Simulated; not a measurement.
**Nudged elastic band run: Cl$_{3}$GaH$_{2}$**

Input file:

```yaml
crystal:
  periodic: [false, false, false]
  atoms:
    - { symbol: Ga, position_ang: [-0.174312, 0.607516, -0.570632] }
    - { symbol: H, position_ang: [1.358901, 0.583362, -0.880025] }
    - { symbol: Cl, position_ang: [-1.59532, -0.439462, -1.824687] }
    - { symbol: Cl, position_ang: [-1.041001, 2.112485, 0.722184] }
    - { symbol: H, position_ang: [1.368146, -1.484797, 1.190214] }
    - { symbol: Cl, position_ang: [0.083585, -1.379203, 1.362947] }
basis:
  gaussian: { orbitals: def2-SVP }
hamiltonian:
  xc: pbe
  dispersion: d4
neb:
  order_check: false
  images: 5
  f_tol: 0.03
  max_iterations: 60
  final_atoms:
    - { symbol: Ga, position_ang: [-0.79916259, 0.07039216, 0.10412229] }
    - { symbol: H, position_ang: [1.72725577, 0.12380181, -0.50099701] }
    - { symbol: Cl, position_ang: [-1.2672869, -0.45399824, -1.91918008] }
    - { symbol: Cl, position_ang: [-0.70737382, 2.13555529, 0.66509006] }
    - { symbol: H, position_ang: [1.71154961, -0.42019528, 0.04665655] }
    - { symbol: Cl, position_ang: [-0.66498307, -1.45565473, 1.60430919] }
  initial_path:
    images:
      - { positions_ang: [[-0.174312, 0.607516, -0.570632], [1.358901, 0.583362, -0.880025], [-1.59532, -0.439462, -1.824687], [-1.041001, 2.112485, 0.722184], [1.368146, -1.484797, 1.190214], [0.083585, -1.379203, 1.362947]] }
      - { positions_ang: [[-0.29733903, 0.53227087, -0.46799178], [1.3865902, 0.39333877, -0.68985521], [-1.53564501, -0.4449437, -1.86242485], [-0.97178205, 2.14030876, 0.70878387], [1.32497013, -1.20666934, 0.92099788], [0.09320476, -1.41440436, 1.39049109]] }
      - { positions_ang: [[-0.42036606, 0.45702574, -0.36535157], [1.4142794, 0.20331554, -0.49968541], [-1.47597002, -0.45042541, -1.9001627], [-0.90256311, 2.16813252, 0.69538375], [1.28179427, -0.92854167, 0.65178176], [0.10282452, -1.44960573, 1.41803518]] }
      - { positions_ang: [[-0.5433931, 0.38178061, -0.26271135], [1.4419686, 0.01329232, -0.30951562], [-1.41629503, -0.45590711, -1.93790055], [-0.83334416, 2.19595628, 0.68198362], [1.2386184, -0.65041401, 0.38256564], [0.11244428, -1.48480709, 1.44557927]] }
      - { positions_ang: [[-0.62864959, 0.27798446, -0.14043347], [1.53706433, 0.05012881, -0.37334275], [-1.36662565, -0.45527082, -1.93166039], [-0.79135405, 2.17582262, 0.67635243], [1.39626214, -0.57367443, 0.27059594], [-0.14669817, -1.47508964, 1.49848924]] }
      - { positions_ang: [[-0.71390609, 0.17418831, -0.01815559], [1.63216005, 0.08696531, -0.43716988], [-1.31695628, -0.45463453, -1.92542024], [-0.74936393, 2.15568895, 0.67072125], [1.55390587, -0.49693485, 0.15862624], [-0.40584062, -1.46537219, 1.55139922]] }
      - { positions_ang: [[-0.79916259, 0.07039216, 0.10412229], [1.72725577, 0.12380181, -0.50099701], [-1.2672869, -0.45399824, -1.91918008], [-0.70737382, 2.13555529, 0.66509006], [1.71154961, -0.42019528, 0.04665655], [-0.66498307, -1.45565473, 1.60430919]] }
```

Run as:

```bash
$ dft run input.yaml --threads 2 --pin off --max-ram 3072MiB --backend cpu --events-out ev --progress --plain --runs-dir out
```

Output, in part (warnings, iteration lines, the closing report on the highest movable image, with atoms numbered from 0):

```
NEB end point (image 0): max|allowed force component| = 2.266e-2 eV/Å (the criterion of neb.relax_end_points is 1.000e-2)
NEB end point (image 6): max|allowed force component| = 6.715e-3 eV/Å (the criterion of neb.relax_end_points is 1.000e-2)
NEB iter   1: max|band force component| = 2.939e0 eV/Å  barrier→ = 0.8729 eV  barrier← = 1.5086 eV  Δτ_max = 0.2000 Å  (166 SCF iters)
NEB iter   2: max|band force component| = 9.730e-1 eV/Å  barrier→ = 0.4975 eV  barrier← = 1.1333 eV  Δτ_max = 0.1530 Å  (148 SCF iters)
NEB iter   3: max|band force component| = 5.867e-1 eV/Å  barrier→ = 0.4738 eV  barrier← = 1.1096 eV  Δτ_max = 0.0699 Å  (133 SCF iters)
NEB iter   4: max|band force component| = 2.465e-1 eV/Å  barrier→ = 0.4511 eV  barrier← = 1.0868 eV  CI = image 3  Δτ_max = 0.0272 Å  (132 SCF iters)
NEB iter   5: max|band force component| = 6.208e-2 eV/Å  barrier→ = 0.4495 eV  barrier← = 1.0852 eV  CI = image 3  Δτ_max = 0.0074 Å  (122 SCF iters)
NEB iter   6: max|band force component| = 4.833e-2 eV/Å  barrier→ = 0.4488 eV  barrier← = 1.0845 eV  CI = image 3  Δτ_max = 0.0051 Å  (116 SCF iters)
NEB iter   7: max|band force component| = 8.856e-3 eV/Å  barrier→ = 0.4487 eV  barrier← = 1.0845 eV  CI = image 3  Δτ_max = 0.0000 Å  (235 SCF iters)
Total energy: -89939.40444783 eV, -3305.2121503399 hartree
Atom 0 at    -0.323606     0.335625    -0.266097 Å, force     0.000506    -0.004489     0.003941 eV/Å
Atom 1 at     1.355527     0.064409    -0.360366 Å, force     0.001466     0.002095    -0.002300 eV/Å
Atom 2 at    -1.428916    -0.468865    -1.920109 Å, force    -0.000656     0.000463    -0.001848 eV/Å
Atom 3 at    -0.855267     2.170691     0.710871 Å, force    -0.000229     0.002111    -0.000288 eV/Å
Atom 4 at     1.126386    -0.692292     0.448786 Å, force     0.000087    -0.000135     0.000291 eV/Å
Atom 5 at     0.125875    -1.409668     1.386916 Å, force    -0.001174    -0.000046     0.000204 eV/Å
Dipole moment:     0.325169    -0.085761     0.015183 e Å
```

The run converged. A vibrational analysis at the climbing image gives one clearly imaginary mode, 776i cm⁻¹: a first-order saddle point. The orbitals stay closed-shell, which can raise the energy where a bond breaks towards radicals; this wasn't checked here.

Final band (atoms are numbered from 1 in the order of the input):

```tsv
image	path coordinate (Å)	energy (kcal/mol)	Ga1–H2 (Å)	H5–Cl6 (Å)	H2–H5 (Å)
0	0.00	0.0	1.56	1.30	2.93
1	0.49	1.0	1.57	1.30	2.27
2	0.98	4.1	1.59	1.33	1.68
3	1.47	10.3	1.70	1.55	1.13
4	1.95	-2.7	1.97	2.00	0.84
5	2.43	-13.1	2.30	2.49	0.78
6	2.90	-14.7	2.60	3.02	0.77
```

Time of the run: 70 s on 2 threads of Arm Neoverse V1, on a shared host, peak memory 0.15 GiB.
